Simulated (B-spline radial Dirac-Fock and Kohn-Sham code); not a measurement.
# Elastic scattering of 108 keV electrons by the free flerovium atom

These are calculated numbers from a radial B-spline solver; the model is relativistic (Dirac) partial waves in the static field of the Dirac-Fock atom with Furness-McCarthy exchange, without polarisation or absorption potentials.

| θ (°) | dσ/dΩ (a₀²/sr) | Sherman function |
| --- | --- | --- |
| 0 | 1120 | 0.000 |
| 0.5 | 600 | 0.000 |
| 1 | 243 | 0.000 |
| 2 | 52.9 | 0.000 |
| 4 | 7.12 | 0.000 |
| 8 | 0.805 | 0.001 |
| 12 | 0.215 | -0.001 |
| 16 | 0.0852 | -0.005 |
| 24 | 0.0215 | -0.010 |
| 32 | 0.00749 | 0.010 |
| 45 | 0.00209 | 0.127 |
| 60 | 0.000820 | 0.227 |
| 75 | 0.000507 | 0.043 |
| 90 | 0.000394 | -0.298 |
| 105 | 0.000339 | -0.587 |
| 120 | 0.000309 | -0.726 |
| 135 | 0.000293 | -0.700 |
| 150 | 0.000285 | -0.538 |
| 165 | 0.000281 | -0.289 |
| 180 | 0.000280 | 0.000 |

Problem. What integrated cross sections go with this distribution?

Solution. The total elastic cross section is 1.17 a₀², the first transport cross section 0.00859 a₀² and the second, weighted with (3/2) sin²θ, 0.0169 a₀². The mean deflection is ⟨1 − cos θ⟩ = 0.00734, and 0.17 % of the collisions scatter beyond 90°.
